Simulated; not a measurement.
Reactions of `C[SiH2][SiH2]C=N`.

Gas-phase electronic energies from the program, PBE0-D4/def2-TZVP geometries. CBS: MP2 limit from def2 TZ/QZ plus the TZ coupled-cluster correction, frozen cores. This one scheme is used for every species. One conformer a species, not always the lowest.

```tsv
reaction	CCSD/CBS(def2) (kJ/mol)
`C[SiH2][SiH2]C=N` + `NB(F)S` → `N=C[SiH2]N` + `C[SiH2]B(F)S`	83
`C[SiH2][SiH2]C=N` + `F[SiH2]Cl` → `C[SiH2][SiH2]Cl` + `N=C[SiH2]F`	13
`C[SiH2][SiH2]C=N` + `CSCF` → `C[SiH2]SCF` + `C[SiH2]C=N`	-100
`C[SiH2][SiH2]C=N` + `C#C[SiH2]F` → `C#C[SiH2][SiH2]C` + `N=C[SiH2]F`	6
`C[SiH2][SiH2]C=N` + `BOB[SiH3]` → `C[SiH2]OB[SiH3]` + `B[SiH2]C=N`	43
`C[SiH2][SiH2]C=N` + silanol → `C[SiH2]O[SiH3]` + `N=C[SiH3]`	-111
`C[SiH2][SiH2]C=N` + `BC#C` → `C#CB[SiH2]C` + `N=C[SiH3]`	21
`C[SiH2][SiH2]C=N` + `OB[SiH3]` → `C[SiH2]B[SiH3]` + `N=C[SiH2]O`	55
`C[SiH2][SiH2]C=N` + `BN(B)C` → `BN(C)[SiH2]C` + `B[SiH2]C=N`	83
`C[SiH2][SiH2]C=N` + `N[SiH2]S[SiH2]F` → `N=C[SiH2][SiH2]N` + `C[SiH2]S[SiH2]F`	5
```

Question: Give the CCSD(T)/CBS values in the same order. (An estimate is asked.)

Answer: the program gave: 82, 14, -100, 5, 45, -106, 21, 58, 84, 5 kJ/mol.

Largest T1 diagnostic: 0.014, for `OB[SiH3]`.

Wall times of runs on species here (5 to 15 atoms): PBE0-D4/def2-TZVP relaxation (28 runs), 6 s to 2.1 min each; PBE0-D4/def2-TZVP vibrational analysis (19 runs), 21 s to 7.8 min each. They ran on 2 to 4 threads of various AMD EPYC and Arm Neoverse processors (where recorded). Some hosts were shared, and the program was a development build.
